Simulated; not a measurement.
The vanadium ion V22+, configuration 1s1 (the NIST ground configuration). Method: scalar-relativistic Kohn-Sham, SOGGA, spin-polarised, spherical densities, finite nucleus; open shells are filled with parallel spins first; Fermi nuclear charge, rms radius 3.6002 fm; computed with a radial shooting solver on a logarithmic mesh with Libxc functionals.

Radial electron density D(r) = 4 pi r^2 rho(r):

r (bohr)  D(r) (e/bohr)
0.004309         0.7961
0.005016          1.040
0.005839          1.351
0.006798          1.744
0.007914          2.236
0.00914           2.807
0.01064           3.535
0.01239           4.401
0.01442           5.408
0.01679           6.544
0.01954           7.778
0.02275           9.055
0.02649           10.29
0.03083           11.37
0.03561           12.12
0.04146           12.50
0.04826           12.33
0.05618           11.56
0.06541           10.21
0.07614           8.412
0.08864           6.393
0.1032            4.424
0.1201            2.745
0.1387            1.554
0.1615           0.7392
0.188            0.2964
0.2189          0.09741
0.2548          0.02540

D(r) has 1 maximum, at r = 0.0428 bohr.

Time and hardware: the calculation behind this took 0.03 s of wall time on one thread (processor not recorded).
